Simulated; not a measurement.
Reaction (redistribution): `B[SiH](F)C=C` + `BC(F)[SiH2]F` → `B[SiH2]C(B)F` + `C=C[SiH](F)F`

Program: an electronic-structure code. Geometries: PBE0-D4/def2-TZVP. ΔE: electronic, gas phase. CCSD(T)/CBS adds triple-zeta CCSD(T) − MP2 to the extrapolated MP2 energy (def2 sets, frozen cores). Functionals use def2-TZVPP. B3LYP here is the variant with VWN-RPA as its local correlation; programs differ in this. One conformer a species, not always the lowest. Close contacts that the SMILES don't draw, and that count in the energies: F···B 1.87 Å in `B[SiH2]C(B)F`.

`B[SiH](F)C=C`:

```xyz
11

B     1.075   -0.104    1.873
Si    0.904   -0.299   -0.112
F     0.702   -1.828   -0.570
C    -0.585    0.651   -0.685
C    -1.652    0.062   -1.219
H     1.263    0.986    2.331
H     0.969   -1.014    2.640
H     2.135    0.198   -0.793
H    -0.593    1.733   -0.559
H    -2.522    0.628   -1.542
H    -1.695   -1.013   -1.364
```

`BC(F)[SiH2]F`:

```xyz
10

B     0.008    0.557    1.433
C    -0.782    0.060    0.227
F    -1.650    0.974   -0.378
Si    0.504   -0.408   -1.113
F     1.179   -1.794   -0.690
H     0.701   -0.239    1.996
H     0.011    1.707    1.750
H    -1.323   -0.880    0.407
H    -0.221   -0.587   -2.389
H     1.572    0.610   -1.243
```

`B[SiH2]C(B)F`:

Cartesian coordinates in Å:
```
B 0.212 -1.599 -0.937
Si -0.233 0.364 -1.068
C 0.610 0.315 0.711
B -0.493 1.004 1.452
F 0.704 -1.137 0.809
H 1.262 -1.974 -1.365
H -0.652 -2.394 -0.720
H -1.651 0.803 -0.943
H 0.483 1.327 -1.943
H 1.629 0.687 0.645
H -1.411 0.406 1.924
H -0.460 2.199 1.436
```

`C=C[SiH](F)F`:

Z-matrix (Å, degrees):
```
Si
C 1 1.838
F 1 1.589 2 110.2
F 1 1.590 2 108.6 3 -117.6
H 1 1.476 2 115.1 3 121.1
C 2 1.331 1 122.2 3 122.3
H 2 1.089 1 119.1 3 -58.4
H 6 1.086 2 121.7 1 -0.8
H 6 1.086 2 122.1 1 179.5
```

Task: Is it downhill or uphill in electronic energy at CCSD(T)/CBS, and by how much? (An estimate is asked.)

Result: Computed: Downhill: ΔE = -0.33 eV.

Task: What do these levels give: r2SCAN-D4, B3LYP-D4, PBE0, HF/def2-TZVPP, SCS-MP2/def2-QZVPP, MP2/CBS(def2)? (Estimate.)

Result: Computed: r2SCAN-D4 -0.42, B3LYP-D4 -0.29, PBE0 -0.36, HF/def2-TZVPP 0.13, SCS-MP2/def2-QZVPP -0.26, MP2/CBS(def2) -0.36 eV.

Largest T1 diagnostic among the species: 0.014.

The D4 term adds −0.04 eV with B3LYP and −0.02 eV with PBE0; it sums over pairs of atoms, weighted by their polarisabilities, and B3LYP, whose exchange is more repulsive, gets the larger term. From PBE to PBE0 (25 % exact exchange), in def2-TZVPP and without D4, ΔE moves by +0.08 eV. In def2-TZVPP, CCSD(T) changes the Hartree–Fock value by −0.49 eV (the triples alone add −0.09 eV) and MP2 changes it by −0.51 eV.

Wall-clock times of runs on species here (9 to 12 atoms): PBE0-D4/def2-TZVPP single point (4 runs), 2.3 to 4.4 s each; B3LYP-D4/def2-TZVPP single point (4 runs), 3.7 to 7 s each; r2SCAN-D4/def2-TZVPP single point (4 runs), 3.8 to 8 s each; PBE0-D4/def2-TZVP relaxation (4 runs), 27 to 66 s each; CCSD(T)/def2-TZVPP single point (4 runs), 1.9 to 3.7 min each; PBE0-D4/def2-TZVP vibrational analysis (2 runs), 58 s to 3.5 min each. They ran on 2 to 4 threads of Arm Neoverse V1 or Arm Neoverse V2 (where recorded). Some hosts were shared with other jobs. The program was a development build.
